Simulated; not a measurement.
All-electron atom: Bk LVIII in [Kr] 4d4 (the NIST ground configuration). Method: scalar-relativistic Kohn-Sham, PBE, spin-polarised, spherical densities, finite nucleus; open shells are filled with parallel spins first (spin-orbit coupling, left out, can overturn this in heavy ions); Fermi nuclear charge, rms radius 5.82 fm (estimated from 0.836 A^(1/3) + 0.57 fm); computed with a radial shooting solver on a logarithmic mesh with Libxc functionals.

Local quantities along the radius. ELF = 1/(1 + alpha^2) is the electron localisation function; alpha = (tau - tau_W)/tau_unif compares the Pauli kinetic energy density with that of the uniform gas (summed over spins). tau is taken from the large components.

```
   r/bohr * ELF (the largest magnitude, 1, reaches the edge; | marks zero)
0.0008291 |                                                      *
0.0009349 |                                                      *
 0.001054 |                                                      *
 0.001188 |                                                      *
  0.00134 |                                                      *
 0.001511 |                                                      *
  0.00169 |                                                      *
 0.001905 |                                                      *
 0.002148 |                                                      *
 0.002422 |                                                      *
 0.002731 |                                                      *
 0.003079 |                                                      *
 0.003444 |                                                      *
 0.003883 |                                                      *
 0.004378 |                                                      *
 0.004936 |                                                     *
 0.005566 |                                                     *
 0.006275 |                                                    *
 0.007075 |                                                   *
 0.007914 |                                                  *
 0.008923 |                                               *
  0.01006 |                                          *
  0.01134 |                                   *
  0.01279 |                            *
  0.01442 |                      *
  0.01613 |                   *
  0.01819 |                  *
   0.0205 |                   *
  0.02312 |                        *
  0.02607 |                              *
  0.02939 |                                   *
  0.03287 |                                       *
  0.03706 |                                        *
  0.04179 |                                        *
  0.04712 |                                    *
  0.05312 |                             *
   0.0599 |                      *
    0.067 |                  *
  0.07554 |                   *
  0.08517 |                         *
  0.09603 |                                 *
   0.1083 |                                      *
   0.1221 |                                         *
   0.1376 |                                      *
    0.154 |                               *
   0.1736 |                  *
   0.1957 |            *
   0.2207 |                *
   0.2488 |                              *
   0.2805 |                                        *
   0.3138 |                                            *
   0.3538 |                                           *
   0.3989 |                                     *
   0.4497 |                         *
   0.5071 |           *
   0.5717 |  *
   0.6395 *
    0.721 *
   0.8129 *
   0.9166 *
```

On this mesh the ELF has minima near r = 0.018, 0.067, 0.20 bohr, which separate the shells, and maxima near 0.037 (0.75), 0.12 (0.75), 0.31 (0.81).

Time and hardware: the calculation behind this took 0.17 s on one thread of AMD EPYC 7R43. The host was shared, so the time is rough.
